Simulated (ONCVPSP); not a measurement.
## Pseudopotential generation for Pa: ONCV, PBE, fully relativistic.

The input file (ONCVPSP 4.0.1):

```
# ATOM AND REFERENCE CONFIGURATION
# atsym  z   nc   nv     iexc    psfile
  Pa 91.00   15    3        4      upf
#
#   n    l    f
    1    0    2.00
    2    0    2.00
    2    1    6.00
    3    0    2.00
    3    1    6.00
    3    2   10.00
    4    0    2.00
    4    1    6.00
    4    2   10.00
    4    3   14.00
    5    0    2.00
    5    1    6.00
    5    2   10.00
    6    0    2.00
    6    1    6.00
    5    3    2.00
    6    2    2.00
    7    0    1.00
#
# PSEUDOPOTENTIAL AND OPTIMIZATION
# lmax
    3
#
#   l,   rc,      ep,       ncon, nbas, qcut
    0    3.20    0.00    4    8    1.60
    1    2.65    0.19    5    9    3.00
    2    3.20    0.00    4    8    2.50
    3    1.35    0.00    4    8    9.40
#
# LOCAL POTENTIAL
# lloc, lpopt,  rc(5),   dvloc0
    4    5    1.00    3.00
#
# VANDERBILT-KLEINMAN-BYLANDER PROJECTORs
# l, nproj, debl
    0    2    3.10
    1    2    0.50
    2    2    1.60
    3    1    1.70
#
# MODEL CORE CHARGE
# icmod, fcfact, rcfact
    2    0.25    0.80
#
# LOG DERIVATIVE ANALYSIS
# epsh1, epsh2, depsh
   -2.00    5.00    0.02
#
# OUTPUT GRID
# rlmax, drl
    6.00    0.01
#
# TEST CONFIGURATIONS
# ncnf
    4
# nvcnf
#   n    l    f
    3
    5    3    2.00
    6    2    1.00
    7    0    2.00
#
    3
    5    3    2.00
    6    2    1.00
    7    0    1.00
#
    3
    5    3    2.00
    6    2    1.00
    7    0    0.00
#
    3
    5    3    3.00
    6    2    0.00
    7    0    1.00
#
```

Command:

```bash
oncvpspr.x < Pa.dat > Pa.out
```

Output (shortened: citation, most of the input echo, consistency checks and plot data are left out):

```
[... start of the log left out ...]
         0.00010     0.00272        6.84
         0.00001     0.00027       12.90

Calculating optimized projector #   2

 for l=   0

    Fraction of norm inside rc  0.185342
    Optimizing pswf for qcut=   1.60 a_B^-1,  ecut=   1.28 Ha
    Residual kinetic energy error=  7.90D-01 Ha

    Energy error per electron        Cutoff
         Ha          eV             Ha
         0.01000     0.27211        9.39
         0.00100     0.02721       19.46
         0.00010     0.00272       22.58
         0.00001     0.00027       25.55

   Wellstate for l =  1  n =  7 kap= -2
     eigenvalue =   0.1900
     asymptotic potential =   0.6900
     half-point radius =  5.1615

   Wellstate for l =  1  n =  8 kap= -2
     eigenvalue =   0.6900
     asymptotic potential =   1.1900
     half-point radius =  6.3369

Calculating optimized projector #   1

 for l=   1

    Fraction of norm inside rc  0.124247
    Optimizing pswf for qcut=   3.00 a_B^-1,  ecut=   4.49 Ha

optimize: ERROR ps0norm > uunorm, code will stop
```

The run stopped because the continuity conditions at rc already need more norm inside rc than the all-electron wave has, so norm conservation cannot be met.

The run took about 0.86 s on one core of a shared server CPU.
